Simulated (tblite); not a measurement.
Parent: `[CH3:1][NH:2][C:3]([CH3:4])([CH3:5])[SiH2:6][SiH2:7][F:8]` with C1–N2–C3–C4 -51°, N2–C3–Si6–Si7 35°, C3–Si6–Si7–F8 167°, C4H14FNSi2.

Structures optimised with GFN2-xTB, isolated species. One conformer each, not checked by frequencies here.

```
coordinate of the parent    value
                   C1–N2  1.448 Å
                   N2–C3  1.467 Å
                   C3–C4  1.530 Å
                   C3–C5  1.529 Å
                  C3–Si6  1.924 Å
                 Si6–Si7  2.301 Å
                  Si7–F8  1.621 Å
                C1–N2–C3   116.7°
                N2–C3–C4   113.8°
                N2–C3–C5   106.3°
               N2–C3–Si6   106.1°
                C4–C3–C5   108.6°
               C4–C3–Si6   112.8°
               C5–C3–Si6   109.0°
              C3–Si6–Si7   105.9°
              Si6–Si7–F8   106.0°
```

Q: How does the shared frame change in `[CH3:1][NH:2][C:3]([CH3:4])([CH3:5])[CH2:6][SiH2:7][F:8]` with C1–N2–C3–C4 57°, N2–C3–C6–Si7 -48°, C3–C6–Si7–F8 -93°, C5H14FNSi? Atoms pair as C1 = C1, N2 = N2, C3 = C3, C4 = C4, C5 = C5 (parent first).

A: 
```csv
parent,relative,value in the relative,change
C1–N2,C1–N2,1.448 Å,0.000
N2–C3,N2–C3,1.462 Å,-0.005
C3–C4,C3–C4,1.539 Å,+0.009
C3–C5,C3–C5,1.531 Å,+0.002
C1–N2–C3,C1–N2–C3,117.8°,+1.1
N2–C3–C4,N2–C3–C4,113.3°,-0.5
N2–C3–C5,N2–C3–C5,106.4°,+0.1
C4–C3–C5,C4–C3–C5,108.9°,+0.3
```

Of the parent's bonds, C3–C4 changes most (+0.009 Å). Bonds of the relative outside the shared frame: C3–C6 1.534, C6–Si7 1.900, Si7–F8 1.619 Å. Point group C1 → C1.

Q: How does the shared frame change in `[CH3:1][NH:2][C@:3]([CH3:4])([SiH3:5])[SiH2:6][SiH2:7][F:8]` with C1–N2–C3–C4 -56°, N2–C3–Si6–Si7 37°, C3–Si6–Si7–F8 158°, C3H14FNSi3? Atoms pair as C1 = C1, N2 = N2, C3 = C3, C4 = C4, Si6 = Si6, Si7 = Si7, F8 = F8 (parent first).

A: 
```csv
parent,relative,value in the relative,change
C1–N2,C1–N2,1.451 Å,+0.003
N2–C3,N2–C3,1.468 Å,+0.001
C3–C4,C3–C4,1.532 Å,+0.002
C3–Si6,C3–Si6,1.920 Å,-0.004
Si6–Si7,Si6–Si7,2.298 Å,-0.003
Si7–F8,Si7–F8,1.620 Å,-0.001
C1–N2–C3,C1–N2–C3,117.0°,+0.3
N2–C3–C4,N2–C3–C4,113.5°,-0.3
N2–C3–Si6,N2–C3–Si6,107.8°,+1.7
C4–C3–Si6,C4–C3–Si6,110.7°,-2.1
C3–Si6–Si7,C3–Si6–Si7,108.6°,+2.7
Si6–Si7–F8,Si6–Si7–F8,106.0°,0.0
```

Of the parent's bonds, C1–N2, C3–Si6 and Si6–Si7 change most and about equally (-0.004 to +0.003 Å). Bonds of the relative outside the shared frame: C3–Si5 1.918 Å. Point group C1 → C1.

Q: How does the shared frame change in `[CH3:1][NH:2][C:3]([CH3:4])([CH3:5])[SiH2:6][SiH2:7][CH2:8][F:9]` with C1–N2–C3–C4 53°, N2–C3–Si6–Si7 -47°, C3–Si6–Si7–C8 65°, Si6–Si7–C8–F9 49°, C5H16FNSi2? Atoms pair as C1 = C1, N2 = N2, C3 = C3, C4 = C5, C5 = C4, Si6 = Si6, Si7 = Si7 (parent first).

A: 
```tsv
parent	relative	value in the relative	change
C1–N2	C1–N2	1.452 Å	+0.004
N2–C3	N2–C3	1.468 Å	+0.001
C3–C4	C3–C5	1.532 Å	+0.002
C3–C5	C3–C4	1.527 Å	-0.002
C3–Si6	C3–Si6	1.931 Å	+0.007
Si6–Si7	Si6–Si7	2.312 Å	+0.011
C1–N2–C3	C1–N2–C3	118.0°	+1.3
N2–C3–C4	N2–C3–C5	113.1°	-0.7
N2–C3–C5	N2–C3–C4	109.9°	+3.6
N2–C3–Si6	N2–C3–Si6	102.2°	-3.9
C4–C3–C5	C5–C3–C4	109.3°	+0.7
C4–C3–Si6	C5–C3–Si6	112.3°	-0.5
C5–C3–Si6	C4–C3–Si6	109.8°	+0.8
C3–Si6–Si7	C3–Si6–Si7	108.6°	+2.7
```

Of the parent's bonds, Si6–Si7 changes most (+0.011 Å). Bonds of the relative outside the shared frame: Si7–C8 1.922, C8–F9 1.385 Å. Point group C1 → C1.

The numbers are calculated, not measured.

Timing: 4 timed runs behind this (GFN2-xTB geometry optimisation; inputs of 22 to 25 atoms) took 1.1 to 2.9 s of wall time each, on one thread of Arm Neoverse N1 or Arm Neoverse V1. The hosts were shared with other jobs.
